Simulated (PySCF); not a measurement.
C8H6N2O. Atoms are numbered in the order given.

```xyz
17

C     -0.5892    -3.1955     0.0000
C      0.7642    -3.0011     0.0000
O      1.0482    -1.6761     0.0000
C     -0.1335    -0.9926     0.0000
C     -0.0638     0.4582     0.0000
C      1.1594     1.1547     0.0000
N      1.2233     2.4844     0.0000
C      0.0633     3.1435     0.0000
N     -1.1553     2.5957     0.0000
C     -1.2146     1.2678     0.0000
C     -1.1759    -1.8907     0.0000
H     -1.1075    -4.1515     0.0000
H      1.6171    -3.6741     0.0000
H      2.1049     0.6032     0.0000
H      0.1139     4.2385     0.0000
H     -2.2138     0.8167     0.0000
H     -2.2360    -1.6499     0.0000
```
Charge 0, spin multiplicity 1.

The structure is a stationary point at B3LYP-D3(BJ)/def2-SVP. One conformer was computed; it need not be the lowest.

These are CAM-B3LYP/def2-SVP run with PySCF values and carry that method's errors.

ESP charges are fitted to the potential on shells at 1.4 to 2.0 van der Waals radii. Atomic charges (e):

| atom | IAO | meta-Löwdin | Mulliken | ESP fit | Löwdin |
|---|---|---|---|---|---|
| C1 | -0.20 | -0.16 | -0.01 | -0.16 | -0.07 |
| C2 | 0.03 | 0.06 | 0.13 | -0.12 | 0.04 |
| O3 | -0.24 | -0.25 | -0.21 | ___ | 0.00 |
| C4 | 0.16 | 0.16 | 0.16 | 0.46 | 0.02 |
| C5 | -0.06 | -0.04 | -0.01 | -0.85 | -0.08 |
| C6 | 0.02 | 0.04 | 0.04 | ___ | 0.05 |
| N7 | -0.28 | -0.26 | -0.10 | -0.85 | -0.09 |
| C8 | 0.12 | 0.12 | 0.06 | ___ | 0.04 |
| N9 | -0.29 | -0.26 | -0.11 | -0.82 | -0.09 |
| C10 | 0.02 | 0.04 | 0.02 | ___ | 0.05 |
| C11 | -0.20 | -0.16 | -0.07 | ___ | -0.07 |
| H12 | 0.16 | 0.12 | 0.01 | ___ | 0.04 |
| H13 | 0.16 | 0.13 | 0.02 | 0.18 | 0.03 |
| H14 | 0.16 | 0.12 | 0.02 | -0.04 | 0.03 |
| H15 | 0.15 | 0.11 | 0.03 | ___ | 0.02 |
| H16 | 0.14 | 0.11 | 0.01 | -0.01 | 0.03 |
| H17 | 0.15 | 0.12 | 0.00 | ___ | 0.03 |

Question: Complete the blanks. (Estimate from the structure and the level; the computed values follow.)

Answer: 
- O3, ESP fit: -0.15
- C6, ESP fit: 0.82
- C8, ESP fit: 0.83
- C10, ESP fit: 0.72
- C11, ESP fit: -0.34
- H12, ESP fit: 0.16
- H15, ESP fit: -0.02
- H17, ESP fit: 0.19

Question: Give the Mayer and Wiberg (Löwdin basis) orders of the bonds. (The exact figures need the calculation; the answer reports its results.)

Answer: 
```
bond     Mayer  Wiberg
-------  -----  ------
C1–C2     1.57    1.67
C2–O3     1.13    1.30
O3–C4     1.16    1.26
C4–C5     1.02    1.11
C5–C6     1.34    1.38
C6–N7     1.55    1.62
N7–C8     1.50    1.62
C8–N9     1.49    1.60
C5–C10    1.35    1.38
N9–C10    1.57    1.63
C1–C11    1.22    1.28
C4–C11    1.56    1.58
C1–H12    1.00    0.94
C2–H13    1.00    0.96
C6–H14    0.98    0.93
C8–H15    0.97    0.94
C10–H16   0.98    0.93
C11–H17   1.00    0.94
```
